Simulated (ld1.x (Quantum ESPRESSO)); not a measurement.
# Plane-wave convergence, TM potential for polonium (Po)

* Element: polonium (Po)
* Generator: ld1.x (Quantum ESPRESSO) 7.5
* Type: norm-conserving Troullier–Martins (Kleinman–Bylander form)
* Functional: BLYP
* Relativity: scalar-relativistic
* Frozen core: [Xe] 4f14
* Valence charge: 16
* Reference configuration: 5d10 6s2 6p4
* Partial waves: 6p (bound): rc 1.80 bohr; 5d (bound): rc 1.20 bohr; 6s (bound): rc 1.85 bohr
* Local potential: the s channel
* Core correction: Bessel-smoothed model core inside 0.92 bohr

The pseudo-atom Hamiltonian at the reference potential is diagonalised in spherical Bessel functions j_l(qr) that vanish at 20 bohr, with q² up to the cutoff. All-electron valence levels (Ry): 6p -0.4030, 5d -2.4250, 6s -1.2347.

Task: How do the lowest levels (Ry) of each channel move with the cutoff, and are there ghosts?

Result:

| cutoff (Ry) | p #1 | p #2 | d #1 | s #1 | f #1 | f #2 | Σ f·Δε (mRy) |
| --- | --- | --- | --- | --- | --- | --- | --- |
| 8 | -0.3406 | 0.0208 | -0.1810 | -1.1725 | 0.1051 | 0.2307 | 22814.1 |
| 18 | -0.3662 | 0.0195 | -1.1820 | -1.2200 | 0.1051 | 0.2307 | 12606.5 |
| 35 | -0.4018 | 0.0177 | -2.2982 | -1.2340 | 0.1051 | 0.2307 | 1274.6 |
| 60 | -0.4027 | 0.0177 | -2.4209 | -1.2346 | 0.1051 | 0.2307 | 42.0 |
| 100 | -0.4029 | 0.0177 | -2.4245 | -1.2347 | 0.1051 | 0.2307 | 5.0 |
| 160 | -0.4029 | 0.0177 | -2.4250 | -1.2347 | 0.1051 | 0.2307 | 0.3 |
| 400 | -0.4029 | 0.0177 | -2.4250 | -1.2347 | 0.1051 | 0.2307 | 0.0 |

Result: no extra level below or beside the all-electron valence levels (p, d, s, f tested); 10 mRy is reached at 100 Ry and 1 mRy at 120 Ry.

Time and hardware: the run behind this needed 2.7 s of wall time on one thread (processor not recorded).
